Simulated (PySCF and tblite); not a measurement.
The numbers below are computed, except where a source is named.
C₇H₁₄Ge, numbered as in [GeH3:1][CH:2]1[CH2:3][CH2:4][CH:5]=[CH:6][CH2:7][CH2:8]1.

Search: ETKDG and KDG, UFF, GFN2-xTB, 60 starts; geometries at GFN2-xTB. Free energies are B3LYP-D3(BJ)/def2-SVP (IEF-PCM, acetone) single points with GFN2-xTB rigid-rotor and vibrational terms (modes under about 100 cm⁻¹ blended into free rotors). Symmetry numbers and mirror images are counted. Conformers within 3 kcal/mol (GFN2-xTB free energy) were kept, 6 at most. GIAO shieldings: B97-2/pcSseg-1 (IEF-PCM, acetone). Shifts are against TMS (¹H), TMS (¹³C) at the same level; of two unlike H on one atom, a is the less shielded. Codes: tblite and PySCF.

(1) Predict the averaged NMR shifts at 298.15 K.

(2) How do the conformers differ?

(3) Which signal moves most, for its nucleus, between 250 and 373.15 K through the change of populations alone?

Spin–orbit effects of the heavy atoms on shieldings are missing. Shifts are unscaled: against experiment ¹³C can be off by 15 ppm or more and ¹H by 0.8 ppm.

Answers

(1) ¹H: 6.34 (H5/H6, 2H), 3.27 (H1, 3H), 2.41 (H4a/H7a, 2H), 2.37 (H4b/H7b, 2H), 1.92 (H3a/H8a, 2H), 1.92 (H2, 1H), 1.41 (H3b/H8b, 2H) ppm. ¹³C: 140.4 (C5/C6), 36.5 (C2), 34.2 (C3/C8), 33.7 (C4/C7) ppm.

(2) The 7-ring runs over atoms 2–3–4–5–6–7–8. Of a mirror pair one member is shown.
| conformer | shape | weight % |
| --- | --- | --- |
| 1 | 7-ring puckered (ring torsions 78, -62, 0, 62, -78, 66, -66°) | 70.9 |
| 2 | 7-ring puckered (ring torsions -82, 31, 4, 32, -82, 44, 44°) | 19.8 |
| 3 | 7-ring puckered (ring torsions -78, 62, 0, -62, 78, -65, 65°) | 9.2 |

```csv
signal,1,2,3,average
H1,3.24,3.30,3.47,3.27
H2,1.83,1.96,2.49,1.92
H3a/H8a,1.90,2.17,1.58,1.92
H3b/H8b,1.20,1.92,1.93,1.41
H4a/H7a,2.39,2.43,2.54,2.41
H4b/H7b,2.40,2.32,2.23,2.37
H5/H6,6.41,6.08,6.39,6.34
C2,37.7,31.1,38.8,36.5
C3/C8,34.3,34.0,33.8,34.2
C4/C7,34.7,31.1,31.7,33.7
C5/C6,140.9,138.0,141.3,140.4
```

(3) H3b/H8b: 1.37 ppm at 250 K, 1.39 ppm at 273.15 K, 1.41 ppm at 298.15 K, 1.43 ppm at 323.15 K, 1.46 ppm at 373.15 K.

Run time: the run behind this (22 atoms in its input) took 3.4 min of wall time on one thread of Arm Neoverse V1. The host was shared with other jobs.
